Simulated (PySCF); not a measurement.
Molecule: Dichloromethylborane (CB(Cl)Cl, CH3BCl2).

Geometry:
```tsv
atom	x (Å)	y (Å)	z (Å)
C1	-0.733	-0.193	-0.022
B2	0.780	0.173	-0.016
Cl3	2.031	-1.055	0.001
Cl4	1.293	1.853	0.000
H5	-1.174	0.111	0.944
H6	-0.921	-1.264	-0.168
H7	-1.269	0.385	-0.793
```

Geometry PBE0-D3(BJ)/def2-SVP throughout; GIAO in PySCF, gas phase, one conformer, non-relativistic; equivalent atoms averaged; functional PBE0.

Task: How do the absolute shieldings σ depend on the basis set? (ppm; last column core-seconds on shared hosts with different chips, so compare them loosely)

Result: 
```tsv
basis set	functions	C1	B2	Cl3/Cl4	H5/H6/H7	core-s
STO-3G	31	218.5	63.7	914.9	31.16	3.1
6-31G	50	182.8	48.4	672.2	31.37	5.9
pcSseg-1	97	168.5	34.7	658.1	30.07	4.1
pcSseg-2	200	168.4	31.3	658.5	30.04	22
```

Task: Which nucleus moves most, in ppm?

Result: Cl3/Cl4 (chlorine bonded to B): from 658.1 ppm with pcSseg-1 to 914.9 ppm with STO-3G. The smallest spread is 1.33 ppm, at H5/H6/H7. Proton shifts span only some 12 ppm, so a few tenths of a ppm matter as much there as several ppm in carbon.

Task: Taking the largest basis, pcSseg-2 (200 functions), as the yardstick, rank the others by their worst heavy-atom deviation.

Result: pcSseg-1 3.4 ppm (97 functions), 6-31G 17.1 ppm (50 functions), STO-3G 256.4 ppm (31 functions).

A small basis that lands close on one nucleus may do so by chance; judge by the trend and by all nuclei.

Hardware used for the timed runs behind this: one thread of Arm Neoverse N1 (where recorded). Some machines were shared with other jobs.
